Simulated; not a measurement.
The gradient vanishes at this geometry of PH4 (point group D2d).

```xyz
5

P      0.0000     0.0000     0.0000
H      1.3447     0.0000     0.4370
H      0.0000     1.3447    -0.4370
H     -1.3447     0.0000     0.4370
H      0.0000    -1.3447    -0.4370
```
Charge 0, spin multiplicity 2.

Q: Is this stationary point a minimum or a saddle point for Hartree-Fock/def2-TZVP, unrestricted as run? Give the evidence from the Hessian.

A: First-order saddle, 1486i cm⁻¹. Modes (cm⁻¹): 1486i, 986, 1182, 1182, 1534, 2177, 2399, 2399, 2472. The lowest imaginary mode moves mainly H2, H3, H4, H5. Stepping along it and relaxing lowers the energy by 16.4 kcal/mol: the bonds are kept, in a shape that is four-coordinate with largest angles of 168° and 102° (that point against this one: H–P 1.40/1.51 against 1.41 Å; sorted bond angles differing by up to 42°), and the point group is then C2v (minimum). Another start of this set ends 1.74 kcal/mol lower than the final point (H3P + H, closest contact H···H 4.67 Å; Cs). At the final point <S²> = 0.78.
